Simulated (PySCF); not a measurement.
Mean harmonic wavenumber (cm⁻¹) of eight silicon and germanium compounds: PBE-D3(BJ) beside r2SCAN-D4, computed with PySCF for isolated molecules in the bases named; differences from unrounded values. The eight are the first of their class met in an unordered collection, after screening for sound electronic states; none was chosen by its value. Each level has its own optimised geometry.

```tsv
molecule	basis	r2SCAN-D4	PBE-D3(BJ)	difference
F2H5NOSi2, SMILES N[SiH2]O[SiH](F)F	def2-SVP	1038	1010	-28
CH10FNSi3, SMILES F[SiH2]C[SiH2]N[SiH3]	def2-SVP	1105	1075	-30
CH₄FNOSi₂, SMILES F[Si@H]1N=CO[SiH2]1	def2-SVP	1013	(withheld)	(withheld)
CH9N3Si, SMILES NC[SiH](N)N	def2-SVP	1407	1373	-34
Si(H)(F)2(OMe) (CH4F2OSi), SMILES CO[SiH](F)F	def2-SVP	1202	(withheld)	(withheld)
C2H9FOSi2, SMILES C[Si@H](O)[C@H](F)[SiH3]	def2-SVP	1163	1133	-30
N-(methylaminosilyl)ethanamine (C3H12N2Si), SMILES CCN[SiH2]NC	def2-SVP	1410	1373	-37
C3H9NSi, SMILES [SiH2](/C=N/C)C	def2-SVP	1358	(withheld)	(withheld)
```

Q: What belongs in the gaps? (The exact figures need the calculation; the answer reports its results.)

A: 
- C3H9NSi, SMILES [SiH2](/C=N/C)C, PBE-D3(BJ): 1321
- C3H9NSi, SMILES [SiH2](/C=N/C)C, difference: -37
- Si(H)(F)2(OMe) (CH4F2OSi), SMILES CO[SiH](F)F, PBE-D3(BJ): 1167
- Si(H)(F)2(OMe) (CH4F2OSi), SMILES CO[SiH](F)F, difference: -35
- CH₄FNOSi₂, SMILES F[Si@H]1N=CO[SiH2]1, PBE-D3(BJ): 983
- CH₄FNOSi₂, SMILES F[Si@H]1N=CO[SiH2]1, difference: -30

PBE-D3(BJ) lies below r2SCAN-D4 in 8 and above it in 0 of the eight; the mean signed difference is -33 and the largest -37 cm⁻¹.
